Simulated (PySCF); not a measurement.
Compound: C₄H₁₃GeN.
SMILES: `CC(C)(C)[NH][GeH3]`

Torsions of this conformer, `[CH3:1][C:2]([CH3:3])([CH3:4])[NH:5][GeH3:6]`: C1–C2–N5–Ge6 -41°.

The closed-shell ground state was solved at several levels (PySCF, density fitting, gas phase). Isolated species at its GFN2-xTB geometry, gas phase. The calculation is non-relativistic and has no spin–orbit coupling, an omission that weighs most on germanium.

```json
{"level": "PBE0/def2-SVPD", "basis functions": "242", "HOMO (eV)": "-6.53", "LUMO (eV)": "0.34", "gap (eV)": "6.87", "dipole (D)": "0.89"}
{"level": "CAM-B3LYP/def2-SVPD", "basis functions": "242", "HOMO (eV)": "-7.92", "LUMO (eV)": "0.99", "gap (eV)": "8.91", "dipole (D)": "0.89"}
```

(1) What might PBE0/pcSseg-1 (191 basis functions) give for the same quantities?

(2) Over all these levels, which gives the widest orbital gap and which the narrowest?

(3) How far do the dipole and the HOMO energy spread over the levels?

## Answers

(1) HOMO -6.48 eV, LUMO 0.85 eV, gap 7.33 eV, dipole 0.93 D.

(2) CAM-B3LYP/def2-SVPD (range-separated hybrid) has the widest, 8.91 eV, and PBE0/def2-SVPD (global hybrid, 25 % exact exchange) the narrowest, 6.87 eV. The two share the basis. From the narrowest to the widest the HOMO moves by -1.39 eV and the LUMO by +0.65 eV.

(3) The dipole runs from 0.89 to 0.93 D (mean 0.90 D) and the HOMO from -7.92 to -6.48 eV.

Wall-clock times with 19 atoms in the input: PBE0/pcSseg-1 NMR shielding, 43 s on one thread of Intel Xeon Platinum 8375C; TDDFT PBE0/def2-SVPD, 53 s on one thread of Intel Xeon Platinum 8375C; TDDFT CAM-B3LYP/def2-SVPD, 81 s on one thread of Arm Neoverse V1. Each time covers all that its run computed. The hosts were shared with other jobs, which can slow a run.
